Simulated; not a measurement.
All-electron atom: No V in [Rn] 5f11 6f1 (not the ground configuration). Method: Dirac Kohn-Sham, SOGGA, spin-unpolarised, spherical densities, finite nucleus; open shells fill j = l - 1/2 first; Fermi nuclear charge, rms radius 5.9 fm (estimated from 0.836 A^(1/3) + 0.57 fm); computed with a radial shooting solver on a logarithmic mesh with Libxc functionals.

X-ray form factor f0, the Fourier transform of the density (f0(0) = 98):

sin(theta)/lambda (1/angstrom),f0 (electrons)
0.05,97.022
0.1,94.435
0.15,90.866
0.2,86.728
0.25,82.271
0.3,77.726
0.4,69.151
0.5,61.872
0.6,55.905
0.8,46.822
1,40.163
1.25,33.859
1.5,28.837
2,21.148

Run time: the run behind this took 0.17 s (wall time) on one thread (processor not recorded).
